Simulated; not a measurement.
Minus the highest occupied eigenvalue as an estimate of the ionisation energy, Cr20+ to Cr23+. The LB94 potential has the -1/r tail that LDA and GGA lack but no energy functional. Method: non-relativistic Kohn-Sham, LB94 model potential, spin-polarised, spherical densities, point nucleus; open shells are filled with parallel spins first; computed with a radial shooting solver on a logarithmic mesh with Libxc functionals.

species  configuration   HOMO  -e(HOMO) (eV)  <r> (bohr)  IE, NIST (eV)       kind
Cr20+         [He] 2s2     2s         1610.8       0.267         1634.1  semi-emp.
Cr21+         [He] 2s1  2s up         1701.8       0.264         1721.2     theory
Cr22+             [He]     1s         7380.7      0.0636         7481.9     theory
Cr23+              1s1  1s up         7781.0      0.0626         7894.8     theory

Reference values: NIST Atomic Spectra Database (exp. = measured, semi-emp. = semi-empirical, theory = theoretical value adopted there).  For the highly charged ions the gap to NIST does not measure LB94 alone. Relativity, which these runs lack, binds the s electron of Cr23+ more strongly by about 60 eV (Dirac minus Schroedinger energy of a one-electron ion with the same level; inner penetration adds to it), while NIST minus -e(HOMO) is 113.81 eV.

Cost: 4 timed runs behind this took 0.02 to 0.06 s of wall time each, on one thread (processor not recorded).
